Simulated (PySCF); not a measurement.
Species: C4H2F5N.
Bonds: F1–C2, C2–F3, C2–F4, C2–C5, C5–F6, C5–F7, C5–C8, C8–N9 (double), N9–C10, C8–C10. Hydrogens: H11, H12 on C10.

The same species was optimised twice, with GFN2-xTB and with PBE0-D3(BJ)/def2-SVP (PySCF), and the same property calculations (PySCF, gas phase) were run on both structures.

```
     coordinate  GFN2-xTB  PBE0-D3(BJ)/def2-SVP  change
     N9–C10 (Å)     1.505                 1.522  +0.017
      C2–C5 (Å)     1.558                 1.542  -0.016
      C5–C8 (Å)     1.476                 1.491  +0.015
      C5–F7 (Å)     1.353                 1.341  -0.012
     C8–C10 (Å)     1.454                 1.443  -0.011
      C5–F6 (Å)     1.354                 1.343  -0.011
      C2–F3 (Å)     1.334                 1.325  -0.009
      C2–F4 (Å)     1.328                 1.324  -0.004
      F1–C2 (Å)     1.328                 1.324  -0.004
      C8=N9 (Å)     1.251                 1.249  -0.002
   C5–C8–N9 (°)     144.6                 140.4    -4.2
  C5–C8–C10 (°)     148.3                 151.1    +2.8
   F6–C5–F7 (°)     106.4                 108.6    +2.2
   F7–C5–C8 (°)     111.2                 109.2    -2.0
   C2–C5–C8 (°)     111.5                 113.3    +1.8
   F1–C2–C5 (°)     111.5                 110.0    -1.5
   F6–C5–C8 (°)     110.6                 109.1    -1.5
  N9–C8–C10 (°)      67.1                  68.4    +1.3
F1–C2–C5–F6 (°)        61                    58      -3
C2–C5–C8–N9 (°)       -33                    -5     +28
```

Rotational constants: A = 2039, B = 1142, C = 1006 MHz (GFN2-xTB) against A = 2089, B = 1151, C = 1014 MHz (PBE0-D3(BJ)/def2-SVP). Atoms that the bonding makes alike are paired by their places after alignment.

On the GFN2-xTB structure: lowest singlet, TDDFT (eV) 4.79 [PBE0/def2-SVPD]; isotropic polarisability (au) 55.8 [PBE0/def2-SVPD]; HOMO (eV) -8.80 [PBE0/def2-SVPD]; LUMO (eV) -2.00 [PBE0/def2-SVPD]; dipole (D) 1.91 [PBE0/def2-SVPD].

What do these properties become on the PBE0-D3(BJ)/def2-SVP structure?

| property | level | on GFN2-xTB | on PBE0-D3(BJ)/def2-SVP | change |
| --- | --- | --- | --- | --- |
| lowest singlet, TDDFT (eV) | PBE0/def2-SVPD | 4.79 | 5.11 | +0.32 |
| isotropic polarisability (au) | PBE0/def2-SVPD | 55.8 | 55.7 | -0.1 |
| HOMO (eV) | PBE0/def2-SVPD | -8.80 | -8.86 | -0.06 |
| LUMO (eV) | PBE0/def2-SVPD | -2.00 | -1.73 | +0.27 |
| dipole (D) | PBE0/def2-SVPD | 1.91 | 1.88 | -0.03 |
| energy, GFN2-xTB geometry as zero (kcal/mol) | PBE0/def2-SVPD | 0.0 | -1.8 | -1.8 |

The heavy atoms differ by 0.157 Å rms after alignment (one structure mirrored). Among bonds between heavy atoms C2–C5 and N9–C10 change most and about equally (-0.016 to +0.017 Å). Changes are differences of the printed values. Neither structure is proved a minimum here.

The values belong to the conformer `[F:1][C:2]([F:3])([F:4])[C:5]([F:6])([F:7])[C:8]1=[N:9][CH2:10]1`: F1–C2–C5–F6 58°, C2–C5–C8–N9 -5°.

Wall times with 12 atoms in the input: TDDFT PBE0/def2-SVPD (2 runs), 52 to 94 s each; PBE0-D3(BJ)/def2-SVP geometry optimisation, 4.3 min. They ran on one thread of Arm Neoverse N1 (where recorded). The times give a sense of scale, and aren't a controlled comparison. Some hosts were shared with other jobs, which can slow a run.
